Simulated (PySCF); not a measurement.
## Telling isomers of C₃H₇N₃OSi₂ apart by NMR

- NMR shieldings at PBE0/pcSseg-1/GIAO
- GFN2-xTB geometry
- code: PySCF
- one computed conformer, no solvent, non-relativistic Hamiltonian, one averaged value for each set of equivalent atoms

δ = σ(ref) − σ, references computed at the same level: TMS for ¹H (31.72 ppm), ¹³C (186.93 ppm). Where no couplings were computed, multiplicities follow the n + 1 count of equivalent neighbours, and m marks all less simple cases (inequivalent or close neighbours, rings, F or P nearby). Shifts are as computed. Against solution values, carbons near 30 ppm lie about +3 ppm off and those near 130 ppm about +5 ppm. Of 1211 compounds with measured shifts, 218 miss one by over three times the rms of a fit or turn the order of signals round; such compounds aren't used in these exercises. OH and NH positions are gas-phase values without hydrogen bonding to other molecules.

(1) Tabulate the signals of `CO[Si@](N)(C#N)[SiH2]C#N`, `[SiH3]Oc1nncnc1[SiH3]` and their relative energies.

(2) What is the quickest way to tell CO[Si@](N)(C#N)[SiH2]C#N from [SiH3]Oc1nncnc1[SiH3]?

Results:

(1) 
| SMILES | carbon types | δC | δH | E rel. (kcal/mol) |
| --- | --- | --- | --- | --- |
| CO[Si@](N)(C#N)[SiH2]C#N | 2×C 1×CH3 | 125.0, 121.9, 53.2 | 4.19 (m, 1H), 4.16 (m, 1H), 3.94 (s, 3H), 1.57 (br s, 2H) | 0.0 |
| [SiH3]Oc1nncnc1[SiH3] | 2×C 1×CH | 173.1, 160.2, 159.2 | 9.80 (s, 1H), 5.23 (s, 3H), 4.57 (s, 3H) | 43.2 |

Energies are electronic energies at PBE0/pcSseg-1 on these geometries, without zero-point or thermal terms, each for the one conformer computed, which needn't be the lowest.

(2) Both give the same number of carbon signals, but DEPT or the intensities differ. The first has a methyl carbon bonded to O (CH3) at 53.2 ppm, the second an aromatic CH between two ring heteroatoms at 159.2 ppm. Their most deshielded carbons lie at 125.0 and 173.1 ppm. In the proton spectra the most deshielded non-exchanging signals are 4.19 (m, 1H) and 9.80 (s, 1H).

Of two timed runs behind this (PBE0/pcSseg-1 NMR shielding; inputs of 16 atoms), the shorter needed 36 s of wall time and the longer 71 s, on one thread of Arm Neoverse N1 or Arm Neoverse V2. The hosts were shared, so the times are rough.
